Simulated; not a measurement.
Isolated molecules relaxed with PBE0-D4/def2-TZVP; ΔE leaves out vibrations. CCSD(T)/CBS adds triple-zeta CCSD(T) − MP2 to the extrapolated MP2 energy (def2 sets, frozen cores). This one scheme is used for every species. Functionals use def2-TZVPP. HSE06 is defined as in plane-wave codes. Each species was taken in one conformer, which may not be the lowest.

`N[Si](O)(F)F` + CH₃OH → `CO[Si](O)(F)F` + NH₃  (ligand exchange at the Si–N bond)

Q: Is it downhill or uphill in electronic energy at CCSD(T)/CBS, and by how much? (Estimate.)

A: Computed: Downhill: ΔE = -10.6 kcal/mol.

Q: What do these levels give: PBE-D4, HSE06-D4, ωB97M-V, B2PLYP, revPBE, HSE06, BHLYP, CAM-B3LYP, HF/def2-SVP, CCSD(T)/def2-SVP, MP2/CBS(def2), CCSD/CBS(def2)? (An estimate is asked.)

A: The calculation gave: PBE-D4 -9.2, HSE06-D4 -9.4, ωB97M-V -10.2, B2PLYP -10.5, revPBE -8.7, HSE06 -9.0, BHLYP -10.6, CAM-B3LYP -10.3, HF/def2-SVP -9.8, CCSD(T)/def2-SVP -10.2, MP2/CBS(def2) -10.5, CCSD/CBS(def2) -10.6 kcal/mol.

Largest T1 diagnostic among the species: 0.011.

Leaving LDA and LC-ωPBE aside and taking each functional with its dispersion term where it has one, the values, not all of them listed here, spread over 2.0 kcal/mol, from BHLYP-D4 to PBE-D4.

Wall-clock times of runs on species here (4 to 10 atoms): LC-wPBE/def2-TZVPP single point, 0.75 s on 2 threads; PBE0-D4/def2-TZVP vibrational analysis (4 runs), 7.5 s to 2 min each on 2 to 4 threads. They ran on AMD EPYC 7R13 or Arm Neoverse V2 (where recorded). Some hosts were shared, and the program was a development build.
